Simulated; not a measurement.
`[CH3][AlH][CH2]S` + H₂Te → `[CH3][AlH][TeH]` + CH₃SH at 400 K and 1 bar (ligand exchange at the Al–C bond).

Gas-phase electronic energies from the program, PBE0-D4/def2-TZVP geometries. CCSD(T)/CBS is the MP2 limit (def2-TZVPP, def2-QZVPP) plus CCSD(T) − MP2 in def2-TZVPP, frozen cores. This one scheme is used for every species. Elements past krypton have def2 core potentials. For Te outer-core shells are correlated without core-valence functions, which leaves a few kJ/mol of doubt a bond. Each species was taken in one conformer, which may not be the lowest. Close contacts that the SMILES don't draw, and that count in the energies: S···Al 2.50 Å in `[CH3][AlH][CH2]S`.

```
           species  CCSD(T)/CBS energy (Eh)  H − E (kJ/mol)  S (J/(mol·K))
`[CH3][AlH][CH2]S`               -720.11252           240.5          381.7
              H₂Te               -268.91024            45.0          239.1
 `[CH3][AlH][TeH]`               -550.83681           159.1          371.5
             CH₃SH               -438.22835           138.7          269.4
```

H − E and S are ideal-gas, rigid-rotor, harmonic terms from PBE0-D4/def2-TZVP, for one conformer and one mirror image of each species. 1 Eh = 2625.50 kJ/mol, R = 8.31446 J/(mol·K).

Q: By hand: ΔE, ΔH, ΔS and ΔG.

A: ΔE = (-550.83681) + (-438.22835) − (-720.11252) − (-268.91024) = -0.04240 Eh = -111.3 kJ/mol. Δ(H − E) = 159.1 + 138.7 − 240.5 − 45.0 = 12.3, so ΔH = -99.0 kJ/mol. ΔS = 371.5 + 269.4 − 381.7 − 239.1 = 20.1 J/(mol·K). ΔG = -99.0 − 400 × (20.1)/1000 = -107.0 kJ/mol.

Q: By hand: the equilibrium constant, and the temperature at which ΔG would vanish if ΔH and ΔS stayed fixed.

A: log₁₀ K = −ΔG/(RT ln 10) = 14.0. ΔH and −TΔS have one sign here, so there is no such temperature.

ΔH outweighs TΔS. A doubt of 5 kJ/mol in ΔE shifts log₁₀ K by 0.7 here. Other conformers and mirror images would add mixing entropy, several J/(mol·K) or more a flexible species. Modes under 60 cm⁻¹, often nearly free rotors, make the harmonic entropy too high. These are equilibria of isolated gas molecules and say nothing of rates. Largest T1 diagnostic: 0.011 (customary marks: 0.02 for closed shells, 0.045 for open ones).

Wall-clock times of runs on species here (3 to 11 atoms): PBE0-D4/def2-TZVPP single point (4 runs), 0.25 to 5 s each on 2 to 4 threads; CCSD(T)/def2-QZVPP single point (2 runs), 3 to 14 s each on 2 to 4 threads; PBE0-D4/def2-TZVP relaxation (4 runs), 1.4 to 55 s each on 2 to 4 threads; MP2/def2-QZVPP single point (2 runs), 17 to 34 s each on 2 threads; CCSD(T)/def2-TZVPP single point (4 runs), 0.75 s to 8 min each on 2 to 4 threads; PBE0-D4/def2-TZVP vibrational analysis (4 runs), 1.5 s to 3.6 min each on 2 to 4 threads. They ran on various Arm Neoverse and Intel Xeon processors (where recorded). Some hosts were shared with other jobs. The program was a development build.
